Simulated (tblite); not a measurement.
Compound: C₇H₁₄Ge.
Atom-mapped SMILES: `[CH2:1]=[CH:2][CH2:3][Ge@H:4]1[CH2:5][C@@H:6]([CH3:7])[CH2:8]1` (hydrogens: H9, H10 on C1; H11 on C2; H12, H13 on C3; H14 on Ge4; H15, H16 on C5; H17 on C6; H18, H19, H20 on C7; H21, H22 on C8)

Computed with GFN2-xTB (tblite), gas phase: L-BFGS steps from a force-field or distance-geometry start until the largest atomic force falls under 0.01 eV/Å.

Step 24: E = -652.3948 eV
```
atom  x, y, z in Å  |  force x, y, z in eV/Å
C1      3.9537    0.9401    0.0078   -0.004   0.016  -0.060
C2      3.2670   -0.1870    0.0885   -0.035   0.032  -0.016
C3      2.0523   -0.3880    0.9153    0.058   0.023   0.069
Ge4     0.3559   -0.6767   -0.1483   -0.035   0.005  -0.042
C5     -1.4350   -0.9222    0.7201    0.005   0.011  -0.025
C6     -2.0607   -0.2412   -0.5107   -0.030   0.053   0.014
C7     -3.4127    0.4262   -0.2746   -0.036   0.043   0.050
C8     -0.8987    0.6834   -0.9241   -0.050   0.007  -0.030
H9      3.6827    1.8333    0.5479   -0.066  -0.064   0.018
H10     4.8255    1.0171   -0.6187    0.038   0.013   0.006
H11     3.6011   -1.0508   -0.4751   -0.082   0.011   0.012
H12     1.8934    0.4532    1.5877    0.020   0.024   0.020
H13     2.1689   -1.2951    1.5128   -0.038   0.032   0.025
H14     0.6503   -1.7659   -1.1790   -0.052  -0.012   0.023
H15    -1.5249   -0.2611    1.5844    0.025  -0.046  -0.017
H16    -1.8534   -1.8906    0.9898    0.008   0.036  -0.091
H17    -2.1928   -0.9943   -1.2953    0.041  -0.033   0.052
H18    -3.3131    1.3988    0.2016    0.149   0.022   0.039
H19    -4.0302   -0.1896    0.3779    0.013  -0.080  -0.067
H20    -3.9485    0.5687   -1.2126    0.070   0.008   0.018
H21    -0.9095    1.5947   -0.3225    0.008  -0.062  -0.042
H22    -0.8817    0.9666   -1.9748   -0.007  -0.040   0.041
```

Step 25: E = -652.3978 eV
```
atom  x, y, z in Å  |  force x, y, z in eV/Å
C1      3.9556    0.9414    0.0062   -0.022   0.009  -0.058
C2      3.2661   -0.1850    0.0875   -0.012   0.033  -0.011
C3      2.0525   -0.3862    0.9184    0.056   0.042   0.009
Ge4     0.3528   -0.6750   -0.1472    0.032   0.025   0.040
C5     -1.4378   -0.9247    0.7191    0.010   0.032  -0.048
C6     -2.0626   -0.2408   -0.5120   -0.046  -0.011   0.009
C7     -3.4135    0.4289   -0.2724    0.040   0.033   0.036
C8     -0.8988    0.6816   -0.9267   -0.087  -0.036   0.002
H9      3.6826    1.8363    0.5448   -0.047  -0.099   0.001
H10     4.8300    1.0179   -0.6193   -0.013   0.005   0.031
H11     3.5994   -1.0510   -0.4764   -0.096   0.049   0.039
H12     1.8956    0.4532    1.5937    0.021   0.024   0.009
H13     2.1697   -1.2946    1.5128   -0.036   0.021   0.030
H14     0.6547   -1.7636   -1.1704   -0.053  -0.044  -0.016
H15    -1.5332   -0.2673    1.5853    0.030  -0.044  -0.011
H16    -1.8515   -1.8960    0.9831   -0.007   0.029  -0.086
H17    -2.1985   -0.9956   -1.2957    0.050  -0.006   0.065
H18    -3.3035    1.3966    0.2106    0.113   0.039   0.041
H19    -4.0319   -0.1891    0.3760   -0.001  -0.080  -0.061
H20    -3.9458    0.5792   -1.2108    0.056   0.018   0.024
H21    -0.9137    1.5950   -0.3316    0.020  -0.022  -0.009
H22    -0.8787    0.9581   -1.9766   -0.010  -0.018  -0.037
```

Step 26: E = -652.4012 eV
```
atom  x, y, z in Å  |  force x, y, z in eV/Å
C1      3.9577    0.9432    0.0031   -0.040   0.001  -0.044
C2      3.2652   -0.1818    0.0864    0.009   0.022   0.001
C3      2.0543   -0.3832    0.9226    0.024   0.056  -0.045
Ge4     0.3500   -0.6724   -0.1445    0.090   0.043   0.102
C5     -1.4415   -0.9273    0.7168    0.016   0.039  -0.054
C6     -2.0660   -0.2406   -0.5133   -0.036  -0.071   0.002
C7     -3.4140    0.4332   -0.2689    0.110   0.016   0.016
C8     -0.9011    0.6786   -0.9302   -0.087  -0.066   0.024
H9      3.6826    1.8385    0.5410   -0.029  -0.104  -0.006
H10     4.8351    1.0188   -0.6200   -0.052  -0.001   0.041
H11     3.5964   -1.0498   -0.4765   -0.098   0.064   0.047
H12     1.8994    0.4534    1.6016    0.023   0.030   0.000
H13     2.1707   -1.2936    1.5130   -0.026   0.010   0.032
H14     0.6599   -1.7618   -1.1603   -0.053  -0.067  -0.045
H15    -1.5432   -0.2760    1.5861    0.033  -0.034   0.002
H16    -1.8501   -1.9021    0.9728   -0.024   0.012  -0.073
H17    -2.2049   -0.9973   -1.2953    0.045   0.014   0.064
H18    -3.2902    1.3950    0.2226    0.061   0.035   0.039
H19    -4.0343   -0.1897    0.3723   -0.013  -0.060  -0.050
H20    -3.9419    0.5932   -1.2079    0.041   0.037   0.031
H21    -0.9187    1.5951   -0.3431    0.025   0.021   0.023
H22    -0.8757    0.9464   -1.9799   -0.018   0.003  -0.109
```

**Question.** Estimate the geometry and energy of step 27. (The exact step hangs on the optimiser's Hessian estimate; all steps are aligned on step 26, rigid shifts and turns removed.)

**Answer.** E = -652.4053 eV, largest force 0.174 eV/Å
```
atom  x, y, z in Å  |  force x, y, z in eV/Å
C1      3.9595    0.9454   -0.0016   -0.055  -0.006  -0.020
C2      3.2636   -0.1773    0.0850    0.021   0.001   0.020
C3      2.0569   -0.3782    0.9274   -0.024   0.056  -0.071
Ge4     0.3481   -0.6684   -0.1390    0.120   0.048   0.116
C5     -1.4458   -0.9304    0.7134    0.026   0.027  -0.037
C6     -2.0704   -0.2414   -0.5146    0.000  -0.107  -0.006
C7     -3.4129    0.4387   -0.2642    0.149  -0.004   0.002
C8     -0.9053    0.6742   -0.9349   -0.043  -0.070   0.025
H9      3.6817    1.8393    0.5360   -0.015  -0.072   0.004
H10     4.8405    1.0201   -0.6198   -0.076  -0.008   0.029
H11     3.5903   -1.0475   -0.4762   -0.084   0.048   0.035
H12     1.9045    0.4541    1.6116    0.025   0.046  -0.011
H13     2.1712   -1.2914    1.5137   -0.010   0.006   0.026
H14     0.6651   -1.7608   -1.1483   -0.053  -0.074  -0.058
H15    -1.5552   -0.2877    1.5872    0.030  -0.019   0.019
H16    -1.8485   -1.9097    0.9580   -0.038  -0.009  -0.051
H17    -2.2125   -0.9996   -1.2938    0.031   0.014   0.039
H18    -3.2717    1.3927    0.2387   -0.006   0.014   0.034
H19    -4.0373   -0.1911    0.3664   -0.019  -0.019  -0.038
H20    -3.9358    0.6119   -1.2035    0.031   0.062   0.044
H21    -0.9245    1.5954   -0.3573    0.023   0.051   0.043
H22    -0.8721    0.9315   -1.9858   -0.033   0.016  -0.147
```

The energy changes by -0.0041 eV. The first-order estimate −F·Δx gives -0.0056 eV and the mean of the old and new forces, exact on a quadratic surface, -0.0041 eV. The step makes an angle of 75° with the force vector and moves no atom by more than 0.025 Å.

What follows is the cost of the whole relaxation. On Arm Neoverse N1, one thread, shared host with 64 logical CPUs at a one-minute load of 62, this took 1.6 s wall.
